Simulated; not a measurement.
Species: Cm XVII. Configuration: [Hg] (the NIST ground configuration). Method: scalar-relativistic Kohn-Sham, BLYP, spin-polarised, spherical densities, finite nucleus; Fermi nuclear charge, rms radius 5.8153 fm; computed with a radial shooting solver on a logarithmic mesh with Libxc functionals.

Normalised radial functions P(r) = r R(r), r in bohr:

| r | 5p | 6s |
|---|---|---|
| 0.002114 | 0.0218 | 0.1443 |
| 0.002797 | 0.0337 | 0.1607 |
| 0.003701 | 0.0516 | 0.1726 |
| 0.004897 | 0.0782 | 0.1756 |
| 0.006479 | 0.1167 | 0.1640 |
| 0.008573 | 0.1702 | 0.1308 |
| 0.01125 | 0.2377 | 0.0723 |
| 0.01489 | 0.3193 | -0.0163 |
| 0.0197 | 0.3987 | -0.1238 |
| 0.02607 | 0.4445 | -0.2217 |
| 0.03449 | 0.4064 | -0.2605 |
| 0.04563 | 0.2317 | -0.1852 |
| 0.06038 | -0.0893 | 0.0200 |
| 0.07989 | -0.4523 | 0.2686 |
| 0.1057 | -0.6118 | 0.3607 |
| 0.1399 | -0.3182 | 0.1242 |
| 0.1851 | 0.3617 | -0.3191 |
| 0.2448 | 0.8606 | -0.4932 |
| 0.324 | 0.5378 | -0.0533 |
| 0.4286 | -0.5107 | 0.5986 |
| 0.5672 | -1.3760 | 0.5922 |
| 0.7504 | -1.3571 | -0.2669 |
| 0.9929 | -0.7416 | -1.0833 |
| 1.314 | -0.2255 | -1.0507 |
| 1.738 | -0.0342 | -0.4889 |
| 2.3 | -0.0022 | -0.1078 |
| 3.043 | 0.0000 | -0.0092 |

5p: eigenvalue -537.72 eV, 3 radial nodes at r = 0.0564, 0.161, 0.378 bohr, <r> = 0.676 bohr, 90 % of the charge inside 0.955 bohr. 6s: eigenvalue -307.34 eV, 5 radial nodes at r = 0.0142, 0.0590, 0.152, 0.331, 0.698 bohr, <r> = 1.14 bohr, 90 % of the charge inside 1.58 bohr.

Cost: the run behind this took 0.31 s of wall time on one thread (processor not recorded).
